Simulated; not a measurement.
The einsteinium anion Es- inside a hard spherical wall (all orbitals vanish at R), configuration held at [Rn] 5f12 7s2 and not refilled when levels cross. All-electron calculation, scalar-relativistic Kohn-Sham, LDA (Slater exchange, VWN5 correlation), spin-polarised, spherical densities, point nucleus; open shells are filled with parallel spins first (spin-orbit coupling, left out, can overturn this in heavy ions). Program: a radial shooting solver on a logarithmic mesh with Libxc functionals. Eigenvalues in eV for spin up, with the zero of energy where the potential of the charges vanishes at infinity; a dash marks a level that is unbound or too diffuse for the functional's potential to be trusted. A positive occupied level is held by the wall or, in an anion where self-interaction has pushed it up, behind a barrier. The pressure on the wall is -dE/dV.

[
 {"R (bohr)": "15", "E (hartree)": "-33814.6967", "kinetic (hartree)": "41296.483", "e(6s)": "-51.254", "e(6p)": "-17.951", "e(7s)": "0.439", "e(7p, empty)": "-", "e(5f)": "2.601", "e(6d, empty)": "-", "pressure (GPa)": "0.0237"},
 {"R (bohr)": "12", "E (hartree)": "-33814.6890", "kinetic (hartree)": "41296.460", "e(6s)": "-50.252", "e(6p)": "-17.027", "e(7s)": "0.926", "e(7p, empty)": "-", "e(5f)": "3.606", "e(6d, empty)": "-", "pressure (GPa)": "0.0591"},
 {"R (bohr)": "10", "E (hartree)": "-33814.6773", "kinetic (hartree)": "41296.495", "e(6s)": "-49.493", "e(6p)": "-16.302", "e(7s)": "1.416", "e(7p, empty)": "3.862", "e(5f)": "4.358", "e(6d, empty)": "4.856", "pressure (GPa)": "0.217"},
 {"R (bohr)": "8", "E (hartree)": "-33814.6419", "kinetic (hartree)": "41296.632", "e(6s)": "-48.247", "e(6p)": "-15.098", "e(7s)": "2.457", "e(7p, empty)": "5.718", "e(5f)": "5.589", "e(6d, empty)": "6.354", "pressure (GPa)": "1.14"},
 {"R (bohr)": "6", "E (hartree)": "-33814.5010", "kinetic (hartree)": "41297.148", "e(6s)": "-45.696", "e(6p)": "-12.687", "e(7s)": "5.376", "e(7p, empty)": "10.756", "e(5f)": "8.129", "e(6d, empty)": "9.496", "pressure (GPa)": "9.16"},
 {"R (bohr)": "4", "E (hartree)": "-33813.5532", "kinetic (hartree)": "41300.832", "e(6s)": "-38.242", "e(6p)": "-5.898", "e(7s)": "18.789", "e(7p, empty)": "32.148", "e(5f)": "15.887", "e(6d, empty)": "19.484", "pressure (GPa)": "188"},
 {"R (bohr)": "3", "E (hartree)": "-33810.3843", "kinetic (hartree)": "41313.610", "e(6s)": "-25.301", "e(6p)": "7.109", "e(7s)": "51.210", "e(7p, empty)": "77.305", "e(5f)": "30.407", "e(6d, empty)": "38.785", "pressure (GPa)": "1750"},
 {"R (bohr)": "2.5", "E (hartree)": "-33804.6013", "kinetic (hartree)": "41335.662", "e(6s)": "-9.621", "e(6p)": "25.210", "e(7s)": "98.252", "e(7p, empty)": "136.91", "e(5f)": "48.307", "e(6d, empty)": "64.860", "pressure (GPa)": "6990"},
 {"R (bohr)": "1.5", "E (hartree)": "-33716.6978", "kinetic (hartree)": "41634.572", "e(6s)": "149.10", "e(6p)": "227.71", "e(7s)": "553.79", "e(7p, empty)": "659.94", "e(5f)": "184.79", "e(6d, empty)": "326.12", "pressure (GPa)": "291000"}
]

Timing: 9 timed runs behind this took 0.36 to 3.8 s of wall time each (median 0.44 s), on one thread (processor not recorded).
